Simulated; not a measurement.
`FC(F)(F)C[O][GaH2]`. Charge 0, multiplicity 1.

```xyz
11

F     0.881    0.835    1.960
C     1.163    0.390    0.736
F     2.465    0.086    0.699
F     0.965    1.418   -0.112
C     0.320   -0.807    0.342
O    -1.024   -0.478    0.313
Ga   -1.799    0.277   -1.127
H     0.714   -1.156   -0.623
H     0.504   -1.588    1.087
H    -3.216    0.834   -0.827
H    -0.971    0.188   -2.447
```

Question: What are the harmonic wavenumbers in cm⁻¹ at PBE0-D4/def2-TZVP (finite differences of forces, unscaled)? (Estimate.)

Answer: The calculation gave: 42, 63, 175, 206, 263, 361, 400, 517, 534, 553, 619, 624, 684, 723, 846, 981, 1180, 1188, 1209, 1296, 1325, 1431, 1484, 2004, 2044, 3011, 3078.

Question: Is this a minimum?

Answer: Yes, all 27 modes are real.

Question: Give the ideal-gas thermochemistry at 298.15 K and 1 bar (rigid rotor, harmonic oscillator; point group C1, symmetry number 1).

Answer: Zero-point energy 160.5 kJ/mol; H(298) − E = 184.2 kJ/mol; entropy 383.8 J/(mol·K), of which translation 173.0, rotation 121.5, vibration 89.4; G(298) − E = 69.8 kJ/mol. Modes under 100 cm⁻¹ are hindered rotations or soft bends, so the harmonic entropy is rough.

Question: And at 400, 500, 600, 800 and 1000 K?

Answer: 
```json
{"T (K)": "400", "H − E (kJ/mol)": "198.1", "S (J/mol/K)": "423.6", "G − E (kJ/mol)": "28.7"}
{"T (K)": "500", "H − E (kJ/mol)": "213.9", "S (J/mol/K)": "458.7", "G − E (kJ/mol)": "-15.5"}
{"T (K)": "600", "H − E (kJ/mol)": "231.2", "S (J/mol/K)": "490.4", "G − E (kJ/mol)": "-63.0"}
{"T (K)": "800", "H − E (kJ/mol)": "269.7", "S (J/mol/K)": "545.6", "G − E (kJ/mol)": "-166.7"}
{"T (K)": "1000", "H − E (kJ/mol)": "311.7", "S (J/mol/K)": "592.3", "G − E (kJ/mol)": "-280.6"}
```

Wall-clock times of runs on this molecule (11 atoms): PBE0-D4/def2-TZVP relaxation, 2 min; PBE0-D4/def2-TZVP vibrational analysis, 4.6 min. They ran on 4 threads of Arm Neoverse V2. The hosts were shared, so the times are rough. The program was a development build.
